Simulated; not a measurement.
input.yaml

```yaml
crystal:
  periodic: [false, false, false]
  atoms:
    - { symbol: Ta, position_ang: [0.0, 0.0, 0.0] }
    - { symbol: F, position_ang: [2.28, 0.0, 0.0] }
    - { symbol: F, position_ang: [0.0, 0.0, 1.93] }
    - { symbol: Cl, position_ang: [0.0, 0.0, -2.47] }
    - { symbol: O, position_ang: [-1.01, 1.7493, 0.0] }
    - { symbol: H, position_ang: [-1.4859, 1.8638, 0.8834] }
    - { symbol: O, position_ang: [-1.01, -1.7493, 0.0] }
    - { symbol: H, position_ang: [-1.6563, -1.7655, 0.776] }
    - { symbol: "N", position_ang: [0.7757, 1.8543, -1.4183] }
    - { symbol: H, position_ang: [1.5648, 1.6992, -2.1088] }
    - { symbol: H, position_ang: [0.3208, 2.8085, -1.3388] }
    - { symbol: H, position_ang: [1.9521, 1.0638, -0.8136] }
basis:
  gaussian: { orbitals: def2-SVP }
hamiltonian:
  xc: hf
relax:
  f_tol: 0.15
  max_steps: 25
  restrain:
    - { distance: [0, 8], at: 2.16, k: 30.0 }
    - { distance: [11, 1], at: 0.92, k: 30.0 }
    - { distance: [0, 1], at: 3.13, k: 30.0 }
    - { distance: [11, 8], at: 2.26, k: 30.0 }
```

Launched with:

```bash
$ dft run input.yaml --threads 4 --pin off --max-ram 5120MiB --backend cpu --events-out ev --progress --plain --runs-dir out
```

Hardware: 4 threads of Arm Neoverse V1, with other jobs on the host.

Problem. Roughly how long does this run take, and how much memory?

Solution. 64 s, with a peak of 0.42 GiB, for 25 ionic steps.
